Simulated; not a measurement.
A set of 12 reactions (group exchange), with CCSD(T)/CBS values in kJ/mol:

```tsv
reaction	ΔE
`C[Se][Se]C` + `C#N` → `C[Se]C#N` + `C[SeH]`	50.0
`[AlH2][CH2][SiH2][GeH3]` + `FCCF` → `FC[CH2][GeH3]` + `F[SiH2][CH2][AlH2]`	-188.2
`C[SiH2][SiH](Cl)Cl` + `[SiH3]Cl` → `Cl[SiH2][SiH](Cl)Cl` + `C[SiH3]`	6.6
`C[Se][Se]C` + SiH₄ → `C[Se][Se][SiH3]` + CH₄	-108.8
`BN(C=C)[SiH2]C` + SiH₄ → `BN(C=C)[SiH2][SiH3]` + CH₄	0.7
`[SiH3][GeH2][SiH2]Cl` + `ClBCl` → `[SiH3][GeH2][B](Cl)Cl` + `[SiH3]Cl`	21.0
`OCCCCCCO` + `O[SiH3]` → `OCC[SiH2]O` + `CCCCO`	-52.2
`F[CH2][GaH][I]` + `[SiH3]C1C=C1` → `F[CH2][GaH][SiH3]` + `IC1C=C1`	145.3
`F[CH2][GaH][I]` + `[SiH3]S` → `S[SiH2][GaH][I]` + `CF`	-52.5
`BN([SiH2]C)[Si](C)(C)C` + SiH₄ → `BN([SiH2][SiH3])[Si](C)(C)C` + CH₄	2.0
`[BH2][Al]([CH3])[SiH2]F` + CH₄ → `[BH2][Al]([CH3])[CH3]` + `F[SiH3]`	3.8
`[CH3][SbH][SeH]` + `[CH3][Ga]([F])[F]` → `[F][Ga]([F])[CH2][SeH]` + `[CH3][SbH2]`	131.9
```

Isolated molecules relaxed with PBE0-D4/def2-TZVP; ΔE leaves out vibrations. CBS: MP2 limit from def2 TZ/QZ plus the TZ coupled-cluster correction, frozen cores. This one scheme is used for every species. DFT in def2-TZVPP. Elements past krypton have def2 core potentials. For Ga, Ge, I, Sb, Se outer-core shells are correlated without core-valence functions, which leaves a few kJ/mol of doubt a bond. Scalar relativity is left out up to krypton. Each species was taken in one conformer, which may not be the lowest.

Task: Give the mean, mean absolute and largest difference (level minus CCSD(T)/CBS, kJ/mol) for: PBE-D4, ωB97X-V, ωB97M-V, B2PLYP, PBE, r2SCAN, HF/def2-TZVPP, SCS-MP2/def2-TZVPP, CCSD/def2-TZVPP, CCSD(T)/def2-TZVPP, HF/def2-QZVPP, HF/CBS(def2), MP2/CBS(def2), CCSD/CBS(def2). (Best estimate.)

Result: The calculation gave: 
```
             level  mean  mean absolute  largest
            PBE-D4  -0.4           10.5     36.5
           ωB97X-V   1.1            3.6     11.1
           ωB97M-V   1.4            4.1      8.3
            B2PLYP   0.3            2.7     -6.6
               PBE   0.0            9.7     32.2
            r2SCAN  -0.3            4.8     15.8
     HF/def2-TZVPP   3.4            8.7     21.3
SCS-MP2/def2-TZVPP  -0.3            6.2    -11.8
   CCSD/def2-TZVPP  -0.1            4.1    -12.7
CCSD(T)/def2-TZVPP  -0.7            3.2    -13.9
     HF/def2-QZVPP   3.5            9.3     20.9
      HF/CBS(def2)   3.6            9.4    -21.2
     MP2/CBS(def2)  -0.5            4.5    -14.2
    CCSD/CBS(def2)   0.6            1.5     -4.1
```

The largest T1 diagnostic in the set is 0.014, for `C#N` (customary mark 0.02).

CCSD(T)/CBS is a level of theory with its own doubt, and the functionals carry their triple-zeta basis error, so these figures describe this set and don't rank the functionals.

Wall times of runs on species here (3 to 24 atoms): PBE-D4/def2-TZVPP single point (40 runs), 0.3 to 13 s each on 2 to 5 threads, plus one NVIDIA H100 GPU for 5 of the runs; B97M-V/def2-TZVPP single point (38 runs), 0.85 to 15 s each on 2 to 5 threads, plus one NVIDIA H100 GPU for 4 of the runs; MP2/def2-QZVPP single point (32 runs), 3.6 to 50 s each on 2 to 5 threads, plus one NVIDIA H100 GPU for 5 of the runs; PBE0-D4/def2-TZVP vibrational analysis (35 runs), 1.7 s to 5.8 min each on 2 to 4 threads, plus one NVIDIA H100 GPU for one of the runs. They ran on various AMD EPYC, Arm Neoverse and Intel Xeon processors (where recorded). Some hosts and some GPUs were shared with other jobs. The program was a development build.
